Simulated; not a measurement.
(Me2In-mu-OH)3 (C6H21In3O3) was relaxed with PBE0-D4 (def2-SVP) in these states: charge +1 doublet, neutral singlet. The geometries follow in no particular order.

In the def2 sets In takes a core potential; there is no spin–orbit coupling.

A:

```xyz
33

In   -1.559    0.358    1.457
C    -3.219    0.831    2.722
C     0.229   -0.439    3.139
O    -0.291    1.731    0.585
In    1.213    1.812   -1.161
C     0.315    3.360   -2.340
C     3.020    1.237   -0.166
O     0.329    0.004   -1.946
In    0.154   -2.037   -1.269
C    -1.145   -2.980   -2.687
C     1.830   -2.349    0.027
O    -1.386   -1.315    0.270
H    -4.023    1.233    2.090
H    -3.556   -0.083    3.229
H    -2.906    1.582    3.459
H     0.791    0.498    3.188
H    -0.397   -0.717    3.993
H     0.592   -1.228    2.474
H    -0.400    2.614    0.961
H    -0.726    3.098   -2.580
H     0.872    3.490   -3.280
H     0.325    4.320   -1.804
H     2.805    0.910    0.862
H     3.722    2.082   -0.123
H     3.499    0.411   -0.709
H    -0.256    0.190   -2.690
H    -1.904   -2.267   -3.039
H    -0.565   -3.333   -3.552
H    -1.651   -3.848   -2.240
H     2.698   -2.698   -0.550
H     1.594   -3.114    0.781
H     2.110   -1.412    0.529
H    -2.115   -1.940    0.373
```

B:

```xyz
33

In    0.070   -2.035    1.015
C    -1.439   -3.552    1.333
C     2.151   -1.729    1.458
O    -0.933   -0.234    1.703
In   -0.598    1.849    1.187
C    -2.526    2.750    1.577
C     1.466    2.208    1.672
O    -0.642    1.576   -0.968
In    0.431    0.169   -2.226
C    -0.838    0.028   -3.973
C     2.506    0.507   -1.778
O    -0.113   -1.612   -1.107
H    -2.404   -3.232    0.908
H    -1.148   -4.500    0.856
H    -1.580   -3.742    2.408
H     2.271   -1.355    2.486
H     2.712   -2.671    1.360
H     2.576   -0.995    0.759
H    -1.862   -0.405    1.893
H    -3.328    2.167    1.096
H    -2.563    3.778    1.185
H    -2.728    2.791    2.658
H     2.010    1.253    1.709
H     1.558    2.700    2.650
H     1.927    2.853    0.910
H    -1.514    1.779   -1.326
H    -1.887   -0.129   -3.676
H    -0.782    0.949   -4.574
H    -0.529   -0.814   -4.611
H     2.967    1.164   -2.530
H     3.051   -0.448   -1.765
H     2.599    0.985   -0.792
H    -0.877   -2.052   -1.494
```

**Question.** Judge from the bond lengths which geometry belongs to which state (an estimate).

**Answer.** A is the charge +1 doublet (In1–C3 2.581 Å, O4–In5 2.306 Å, In9–O12 2.294 Å); B is the neutral singlet (In1–C3 2.150 Å, O4–In5 2.171 Å, In9–O12 2.173 Å).

Run times: of two timed runs behind this (PBE0-D4/def2-SVP relaxation; inputs of 33 atoms), the shorter needed 2.8 min of wall time and the longer 22 min, on 4 threads of Arm Neoverse V2. Launch command: `dft run in.yaml --threads 4 --pin off --events-out ev --progress --plain --max-ram 6963MiB`. The hosts were shared, and the program was a development build.
